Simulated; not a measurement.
The numbers below are computed, except where a source is named.
Ionisation ladder of fluorine, from F I to F IX. Each ion is in the ground configuration listed by NIST, and IE = E(next ion) - E(this ion), with E = 0 for the bare nucleus. Level of theory: scalar-relativistic Kohn-Sham, BLYP, spin-polarised, spherical densities, finite nucleus; open shells are filled with parallel spins first; Fermi nuclear charge, rms radius 2.8976 fm (a radial shooting solver on a logarithmic mesh with Libxc functionals).

species,configuration,"IE, Delta-SCF (eV)",-e(HOMO) (eV),HOMO,"IE, NIST (eV)",kind,error (eV)
F I,[He] 2s2 2p5,17.851,10.231,2p down,17.423,exp.,+0.428
F II,[He] 2s2 2p4,35.095,26.011,2p down,34.971,exp.,+0.124
F III,[He] 2s2 2p3,63.034,51.410,2p up,62.708,semi-emp.,+0.326
F IV,[He] 2s2 2p2,87.908,75.089,2p up,87.18,semi-emp.,+0.733
F V,[He] 2s2 2p1,114.70,101.06,2p up,114.25,semi-emp.,+0.5
F VI,[He] 2s2,155.67,144.16,2s,157.16,exp.,-1.5
F VII,[He] 2s1,186.27,173.87,2s up,185.19,exp.,+1.1
F VIII,[He],953.97,901.42,1s,953.90,theory,+0.1
F IX,1s1,1102.6,1046.4,1s up,1103.1,theory,-0.5

Reference values: NIST Atomic Spectra Database (exp. = measured, semi-emp. = semi-empirical, theory = theoretical value adopted there). Errors are taken from the NIST values before rounding. The ionisation energy per charge of the ion left behind rises most, in proportion, at F VIII ([He]), from 26.610 to 119.25 eV. Against the entries that are not theoretical the mean signed error is +0.6 % and the largest +2.5 %. Open shells are spherical and high-spin; term and fine-structure splittings are not resolved.

Timing: 9 timed runs behind this needed 0.03 to 4.2 s of wall time each (median 0.12 s), on one thread (processor not recorded).
